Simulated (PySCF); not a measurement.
## Radial density of Sg⁶¹⁺ (seaborgium, charge +61)

B97-3, [Kr] 4d9, 2D determinant. Calculation: PySCF 2.14, in an uncontracted even-tempered set (18 s from 9.5 bohr⁻², ratio 2.5; 14 p from 12 bohr⁻², ratio 2.5; 8 d from 12 bohr⁻², ratio 2.5; 4 f from 59 bohr⁻², ratio 2.7; 3 g from 88 bohr⁻², ratio 2.7); scalar relativity by spin-free X2C-1e.

```csv
r (bohr),4πr²ρ (e/bohr),4πr²(ρα − ρβ)
0.0110,142.9,0.0042
0.0186,157.0,0.0496
0.0312,217.6,0.3827
0.0525,175.7,1.5942
0.0884,202.3,1.7841
0.149,109.2,0.2742
0.250,97.55,5.1807
0.421,12.81,0.8036
0.707,0.04493,0.0035
```

Densities and radii are taken from the X2C orbitals without a picture-change correction, which distorts them close to the nucleus.

Spin-orbit coupling, absent here, splits the open shell strongly.
